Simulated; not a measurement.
Effect of the nuclear size on neutral actinium, [Rn] 6d1 7s2. Calculated with a radial shooting solver on a logarithmic mesh with Libxc functionals: Dirac Kohn-Sham, LDA (Slater exchange, Perdew-Wang correlation), spin-unpolarised, spherical densities, finite nucleus; open shells fill j = l - 1/2 first; Fermi nuclear charge, rms radius 5.6697 fm. The rms radius is varied about that value; shifts are against it.

rms radius (fm) = 5.0914: total energy shift (eV) -51.1; density at nucleus (e/bohr^3) 5.105e+06; 1s1/2 shift (meV) -20000; 2s1/2 shift (meV) -3260; 6s1/2 shift (meV) -8.18; 6p1/2 shift (meV) 0.924; 7s1/2 shift (meV) -0.623; 6d3/2 shift (meV) 0.761; 7p1/2 (empty) shift (meV) 0.324
rms radius (fm) = 5.1197: total energy shift (eV) -48.7; density at nucleus (e/bohr^3) 5.09e+06; 1s1/2 shift (meV) -19000; 2s1/2 shift (meV) -3100; 6s1/2 shift (meV) -7.79; 6p1/2 shift (meV) 0.880; 7s1/2 shift (meV) -0.593; 6d3/2 shift (meV) 0.725; 7p1/2 (empty) shift (meV) 0.308
rms radius (fm) = 5.6697: total energy shift (eV) 0; density at nucleus (e/bohr^3) 4.825e+06; 1s1/2 shift (meV) 0.000; 2s1/2 shift (meV) 0.000; 6s1/2 shift (meV) 0.000; 6p1/2 shift (meV) 0.000; 7s1/2 shift (meV) 0.000; 6d3/2 shift (meV) 0.000; 7p1/2 (empty) shift (meV) 0.000
rms radius (fm) = 5.9248: total energy shift (eV) 23.4; density at nucleus (e/bohr^3) 4.715e+06; 1s1/2 shift (meV) 9130; 2s1/2 shift (meV) 1490; 6s1/2 shift (meV) 3.74; 6p1/2 shift (meV) -0.422; 7s1/2 shift (meV) 0.285; 6d3/2 shift (meV) -0.348; 7p1/2 (empty) shift (meV) -0.148
rms radius (fm) = 6.8433: total energy shift (eV) 111; density at nucleus (e/bohr^3) 4.372e+06; 1s1/2 shift (meV) 43600; 2s1/2 shift (meV) 7100; 6s1/2 shift (meV) 17.8; 6p1/2 shift (meV) -2.01; 7s1/2 shift (meV) 1.36; 6d3/2 shift (meV) -1.66; 7p1/2 (empty) shift (meV) -0.706

Slopes of the eigenvalues against <r^2> in GHz/fm^2, as finite differences over the two radii next to the reference (eigenvalue slopes, not the field-shift constants of lines): 1s1/2 766000, 2s1/2 125000, 6s1/2 314, 6p1/2 -35.4, 7s1/2 23.9, 6d3/2 -29.2, 7p1/2 (empty) -12.4.

Timing: 5 timed runs behind this took 0.15 to 0.16 s of wall time each (median 0.15 s), on one thread (processor not recorded).
